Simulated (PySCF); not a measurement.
Compound: C6H11N3Si.
Structure used (GFN2-xTB), in Å, numbered top down from 1:
```
atom  x, y, z in Å
C1     2.439   -1.237    0.421
C2     1.677    0.024    0.235
N3     2.291    1.215    0.031
N4     1.422    2.134   -0.089
N5     0.191    1.602    0.029
Si6   -1.213    2.649   -0.113
C7     0.316    0.259    0.234
C8    -0.848   -0.618    0.426
C9    -1.751   -0.925   -0.738
C10   -0.870   -1.993   -0.171
H11    2.619   -1.717   -0.542
H12    1.889   -1.925    1.058
H13    3.402   -1.010    0.870
H14   -2.091    2.310    1.007
H15   -0.645    3.984   -0.042
H16   -1.860    2.341   -1.388
H17   -1.330   -0.489    1.391
H18   -2.814   -0.979   -0.561
H19   -1.490   -0.514   -1.701
H20   -0.019   -2.306   -0.756
H21   -1.324   -2.790    0.398
```

NICS = −σ at a ghost point: NICS(0) at the centroid of the ring atoms, NICS(1) 1 Å to either side along the normal of their mean plane, zz for the tensor component along that normal. Level: GIAO PBE0/pcSseg-1 (PySCF, non-relativistic, gas phase) on the GFN2-xTB geometry, one conformer.

Ring bond lengths (Å), with Mayer bond orders in brackets: C2–N3 1.355 (1.31), N3–N4 1.270 (1.52), N4–N5 1.346 (1.16), N5–C7 1.364 (0.98), C7–C2 1.382 (1.45); C8–C9 1.505 (0.93), C9–C10 1.497 (0.99), C10–C8 1.500 (0.97).

Q: Give the NICS values of each ring in ppm.

A: 
```tsv
ring	type	NICS(0)	NICS(1), two faces	NICS(1)zz, two faces	rms pucker (Å)	centre to ring atoms, mean (Å)
C2–N3–N4–N5–C7	5-membered ring with 3 N; formal bonds all aromatic	-11.4	-12.8 / -12.7	-30.2 / -30.7	0.00	1.14
C8–C9–C10	3-membered carbocycle; formal bonds all single	-43.5	-8.2 / -8.2	-19.1 / -23.0	0.00	0.87
```

Q: What can be read from them?

A: 
- C2–N3–N4–N5–C7: mean NICS(1)zz -30.5 ppm, shielded. For a flat ring without four-coordinate atoms the NICS criterion counts such a value as aromatic.
- C8–C9–C10: mean NICS(1)zz -21.1 ppm, shielded. C8, C9, C10 have four or more neighbours, so the value isn't read as a sign of a π ring current. The two faces differ by 3.9 ppm, so no symmetry operation interchanges them. NICS(0) lies 35 ppm below the mean NICS(1).

Q: How equal are the bonds by HOMA? HOMA = 1 − mean of α(R − Ropt)² over the ring bonds, with Krygowski's 1993 parameters (CC: Ropt 1.388 Å, α 257.7 Å⁻²; CN: Ropt 1.334 Å, α 93.52 Å⁻²; NN: Ropt 1.309 Å, α 130.33 Å⁻²).

A: 
- C2–N3–N4–N5–C7: HOMA 0.90; the largest term is that of N3–N4, α(R − Ropt)² = 0.20. The geometric and the magnetic index point the same way.

Q: At the first NICS(1) probe listed for ring C2–N3–N4–N5–C7, 1 Å off the ring, what do the in-plane components average?

A: The isotropic value is a third of the trace: (3 × -12.8 − (-30.2))/2 = -4.1 ppm.

Q: How shielded are the nuclei of the rings and their hydrogens (means over atoms taken as equivalent)?

A: 
| atoms | environment | σ isotropic (ppm) | principal values of the symmetric part, first atom (ppm) |
| --- | --- | --- | --- |
| C2 | substituted aromatic carbon | 40.6 | -28.6, 37.4, 113.0 |
| N3 | pyridine-type nitrogen | -134.6 | -368.9, -191.9, 157.2 |
| N4 | pyridine-type nitrogen | -149.0 | -403.7, -144.0, 100.6 |
| N5 | pyrrole-type nitrogen | 6.0 | -144.8, 44.4, 118.2 |
| C7 | substituted aromatic carbon | 41.0 | -26.8, 22.1, 127.9 |
| C8 | benzylic-type carbon | 179.4 | 153.3, 163.3, 221.7 |
| C9 (×2) | three-membered-ring carbon | 179.3 | 147.8, 176.3, 211.8 |
| H17 | methine hydrogen | 29.75 | 23.4, 26.6, 39.3 |
| H18 (×2) | methylene hydrogen | 30.75 | 25.3, 26.4, 40.7 |
| H19 (×2) | methylene hydrogen | 31.03 | 26.8, 28.3, 38.8 |

Time and hardware: the PBE0/pcSseg-1 NMR shielding run behind this (21 atoms in its input) took 2.1 min of wall time on one thread (processor not recorded).
